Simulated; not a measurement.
Values are calculated unless marked as measured or tabulated.
Neutral darmstadtium, configuration [Rn] 5f14 6d9 7s1 (a chosen configuration; the ground configuration is not known).

Level of theory: scalar-relativistic Kohn-Sham, LDA (Slater exchange, Perdew-Wang correlation), spin-polarised, spherical densities, finite nucleus; open shells are filled with parallel spins first (spin-orbit coupling, left out, can overturn this in heavy ions); Fermi nuclear charge, rms radius 6.05 fm (estimated from 0.836 A^(1/3) + 0.57 fm); hard spherical wall at 10 bohr (a radial shooting solver on a logarithmic mesh with Libxc functionals).

Energy parts (Ry):
| part | energy |
|---|---|
| total | -89306.5037 |
| kinetic | 116300.8495 |
| electron-nucleus | -236375.5912 |
| Hartree | 32045.2524 |
| exchange-correlation | -1277.0144 |

Orbitals (lengths in bohr, moments of r in powers of bohr):
orbital  occ.  eigenvalue (Ry)      <r>       <r^4>
1s up       1        -13434.60  0.01016   7.004e-08
1s down     1        -13434.60  0.01016   7.004e-08
2s up       1        -2710.031  0.04265   8.636e-06
2s down     1        -2710.028  0.04265   8.636e-06
2p up       3        -2064.050  0.04256  0.00001010
2p down     3        -2064.047  0.04256  0.00001010
3s up       1        -722.1222   0.1111   0.0003066
3s down     1        -722.1206   0.1111   0.0003066
3p up       3        -549.3003   0.1202   0.0004424
3p down     3        -549.2987   0.1202   0.0004424
3d up       5        -439.9655   0.1107   0.0003551
3d down     5        -439.9634   0.1107   0.0003551
4s up       1        -203.5515   0.2372    0.005751
4s down     1        -203.5490   0.2372    0.005751
4p up       3        -147.5759   0.2649    0.009158
4p down     3        -147.5733   0.2649    0.009158
4d up       5        -105.9796   0.2735     0.01114
4d down     5        -105.9767   0.2735     0.01114
4f up       7        -66.73031   0.2602     0.01027
4f down     7        -66.72759   0.2602     0.01027
5s up       1        -51.43123   0.4696     0.08437
5s down     1        -51.42615   0.4696     0.08437
5p up       3        -32.85060   0.5418      0.1528
5p down     3        -32.84542   0.5417      0.1528
5d up       5        -17.84468   0.6138      0.2678
5d down     5        -17.83862   0.6137      0.2675
5f up       7         -4.10756   0.7526      0.7569
5f down     7         -4.09691   0.7517      0.7508
6s up       1         -8.71767   0.9747       1.581
6s down     1         -8.69799   0.9737       1.572
6p up       3         -3.91074    1.230       4.253
6p down     3         -3.87524    1.227       4.204
6d up       5         -0.46242    1.940       38.40
6d down     4         -0.40436    1.944       40.19
6f up       0          0.37785    6.351        2129
6f down     0          0.38502    6.415        2188
7s up       1         -0.63277    2.630       97.58
7s down     0         -0.57098    2.665       105.4
7p up       0         -0.07585    4.221       606.3
7p down     0         -0.04403    4.387       694.5
7d up       0          0.22512    6.019        1849
7d down     0          0.23386    6.076        1903

The highest occupied level is 6d down at -5.502 eV. The configuration is held as typed, so some empty levels lie below it. The spin density at the nucleus is 1219 e/bohr^3 (1s 3, 2s -1, 3s 1, 4s 1, 5s -0, 6s -30, 7s 1245). Summed over all electrons, <r^2> = 79.34 bohr^2, which gives a Langevin (diamagnetic) susceptibility term of -62.8 x 10^-6 cm^3/mol. The pressure on the wall is 0.00214 GPa.

Cost: the run behind this needed 0.48 s (wall time) on one thread of Arm Neoverse N1. The host was shared, so the time is rough.
